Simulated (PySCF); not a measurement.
## Correlation energy of At (astatine, neutral)

[Xe] 4f14 5d10 6s2 6p4 6d1, one real determinant (an excited configuration). All numbers are calculated (PySCF 2.14, a scalar-relativistic core potential, in aug-cc-pVTZ-PP with one added diffuse shell each of d, f type with ECP60MDF (6s5p5d3f, 67 functions)). Frozen: 5s2 5p6 5d10; 7 electrons correlated.

```
  level  correlation energy (mhartree)
   CCSD                         -98.36
    (T)                          -3.17
CCSD(T)                        -101.53
```

Diagnostics: T1 = 0.016, D1 = 0.0557, largest double amplitude 0.053.

The real determinant used has ⟨L²⟩ near 8 against 12 for a pure F term, so it mixes terms. Spin-orbit coupling is strong in this species (close to jj coupling), so the high-spin LS determinant is a model state, not a physical level. The outer electron is Rydberg-like, and this basis confines it to a smaller radius and binds it less than a complete one would.

Cost of the coupled-cluster step: of the order of 6 core-seconds, for 7 correlated electrons.

Iterations:

```
CC2 = 0
CCSD nocc = (np.int64(5), np.int64(2)), nmo = (58, 58)
frozen orbitals [[0, 1, 2, 3, 4, 5, 6, 7, 8], [0, 1, 2, 3, 4, 5, 6, 7, 8]]
max_cycle = 100
direct = 0
conv_tol = 1e-08
conv_tol_normt = 1e-06
diis_space = 8
diis_start_cycle = 0
Init t2, MP2 energy = -0.0827190328675178
Init E_corr(UCCSD) = -0.0827190328695254
cycle = 1  E_corr(UCCSD) = -0.0942553771370175  dE = -0.0115363443  norm(t1,t2) = 0.0446209
cycle = 2  E_corr(UCCSD) = -0.0968061958831776  dE = -0.00255081875  norm(t1,t2) = 0.0200744
cycle = 3  E_corr(UCCSD) = -0.0983459854021289  dE = -0.00153978952  norm(t1,t2) = 0.0124895
cycle = 4  E_corr(UCCSD) = -0.0981811006210271  dE = 0.000164884781  norm(t1,t2) = 0.00641652
cycle = 5  E_corr(UCCSD) = -0.0982763529965226  dE = -9.52523755e-05  norm(t1,t2) = 0.00376236
cycle = 6  E_corr(UCCSD) = -0.0983448800349741  dE = -6.85270385e-05  norm(t1,t2) = 0.00191624
cycle = 7  E_corr(UCCSD) = -0.0983538400272014  dE = -8.95999223e-06  norm(t1,t2) = 0.000728607
cycle = 8  E_corr(UCCSD) = -0.098359061686578  dE = -5.22165938e-06  norm(t1,t2) = 0.00027702
cycle = 9  E_corr(UCCSD) = -0.0983574800913873  dE = 1.58159519e-06  norm(t1,t2) = 0.000122938
cycle = 10  E_corr(UCCSD) = -0.0983572646758694  dE = 2.15415518e-07  norm(t1,t2) = 3.72736e-05
cycle = 11  E_corr(UCCSD) = -0.0983571422061445  dE = 1.22469725e-07  norm(t1,t2) = 9.36642e-06
cycle = 12  E_corr(UCCSD) = -0.0983570615609472  dE = 8.06451973e-08  norm(t1,t2) = 2.49861e-06
cycle = 13  E_corr(UCCSD) = -0.0983570143873991  dE = 4.71735481e-08  norm(t1,t2) = 7.43102e-07
cycle = 14  E_corr(UCCSD) = -0.0983570066118323  dE = 7.77556676e-09  norm(t1,t2) = 1.94912e-07
UCCSD converged
E(UCCSD) = -261.1975625295685  E_corr = -0.0983570066118323
UCCSD(T) correction = -0.00316788642217322
```

The reference is one real determinant that mixes LS terms of this configuration.

Spin-orbit coupling is strong in this species, so the high-spin LS determinant is a model state.
